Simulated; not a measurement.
Ts I, configuration [Rn] 5f14 6d10 7s2 7p5 (a chosen configuration; the ground configuration is not known).

Method: scalar-relativistic Kohn-Sham, PBE, spin-polarised, spherical densities, finite nucleus; open shells are filled with parallel spins first (spin-orbit coupling, left out, can overturn this in heavy ions); Fermi nuclear charge, rms radius 6.13 fm (estimated from 0.836 A^(1/3) + 0.57 fm); computed with a radial shooting solver on a logarithmic mesh with Libxc functionals.

Energy parts (eV):
part                       energy
total                 -1439173.72
kinetic                1989038.06
electron-nucleus      -3910465.72
Hartree                 502485.25
exchange-correlation    -20231.31

Orbitals (lengths in bohr, moments of r in powers of bohr; <r^-3> diverges for s and p1/2):
orbital  occ.  eigenvalue (eV)       <r>  <r^-3>
1s up       1        -217276.7  0.008966       -
1s down     1        -217276.7  0.008966       -
2s up       1        -45274.09   0.03774       -
2s down     1        -45274.08   0.03774       -
2p up       3        -32821.86   0.03921  144500
2p down     3        -32821.86   0.03921  144500
3s up       1        -12277.94   0.09922       -
3s down     1        -12277.93   0.09922       -
3p up       3        -8977.657    0.1105   38800
3p down     3        -8977.650    0.1105   38800
3d up       5        -7161.963    0.1026    3164
3d down     5        -7161.958    0.1026    3164
4s up       1        -3598.383    0.2115       -
4s down     1        -3598.375    0.2115       -
4p up       3        -2532.974    0.2416   11490
4p down     3        -2532.966    0.2416   11490
4d up       5        -1843.801    0.2499   888.9
4d down     5        -1843.792    0.2499   888.9
4f up       7        -1228.692    0.2361   208.5
4f down     7        -1228.684    0.2361   208.5
5s up       1        -985.0278    0.4142       -
5s down     1        -985.0117    0.4142       -
5p up       3        -626.2868    0.4853    3398
5p down     3        -626.2723    0.4853    3398
5d up       5        -370.6720    0.5439   236.2
5d down     5        -370.6540    0.5439   236.2
5f up       7        -140.1805    0.6251   43.09
5f down     7        -140.1561    0.6251   43.10
6s up       1        -206.0742    0.8215       -
6s down     1        -206.0332    0.8215       -
6p up       3        -103.0918     1.024   769.7
6p down     3        -103.0561     1.024   769.7
6d up       5         -31.2294     1.351   37.19
6d down     5         -31.1156     1.347   37.38
7s up       1         -24.7374     1.873       -
7s down     1         -24.3730     1.865       -
7p up       3          -6.4088     2.844   78.68
7p down     2          -5.8684     2.866   78.38

The highest occupied level is 7p down at -5.868 eV. Spin moment in Bohr magnetons: 1. The spin density at the nucleus is -67.13 e/bohr^3 (1s -2.50, 2s 1.23, 3s 0.77, 4s 0.21, 5s 0.65, 6s 0.36, 7s -67.84). The density falls to 0.001 e/bohr^3 at r = 4.85 bohr. The electron density at the nucleus is 6.518e+07 e/bohr^3 (large components only).

The run behind this took 2.7 s (wall time) on one thread (processor not recorded).
